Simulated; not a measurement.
Results of a calculation; reference values are marked as such.
Valence configurations of the actinium ion Ac+ (all share [Rn]). Code: a radial shooting solver on a logarithmic mesh with Libxc functionals. Model: non-relativistic Kohn-Sham, r2SCAN, spin-unpolarised, spherical densities, point nucleus; meta-GGA in the generalised Kohn-Sham scheme; relativity is left out, which matters for an element this heavy. Energies are relative to 7s2; eigenvalues in eV.

valence,E (eV),e(5f),e(6d),e(7p),e(7s)
7s2,0.000,-,-,-,-8.448
5f1 7s1,-2.206,-7.371,-,-,-6.993
6d1 7s1,-1.254,-,-8.522,-,-7.436
5f1 6d1,-2.548,-5.408,-6.014,-,-
7s1 7p1,2.615,-,-,-6.222,-8.783
7p2,5.143,-,-,-6.546,-
6d2,-2.248,-,-7.063,-,-
5f0.5 7s1.5,-1.580,-9.922,-,-,-7.752
7s0.5 7p1.5,3.886,-,-,-6.394,-8.920
5f1 7p1,-0.102,-8.192,-,-5.225,-

NIST lists [Rn] 7s2 as the ground configuration; this level of theory puts 5f1 6d1 lower, by 2.548 eV. The energies are those of spherical spin-averaged densities, not of single terms. Relativity is left out, which favours d and f over s occupation in heavy atoms.

Run times: 10 timed runs behind this needed 0.16 to 0.19 s of wall time each (median 0.17 s), on one thread of Arm Neoverse N1. The hosts were shared with other jobs, which can slow a run.
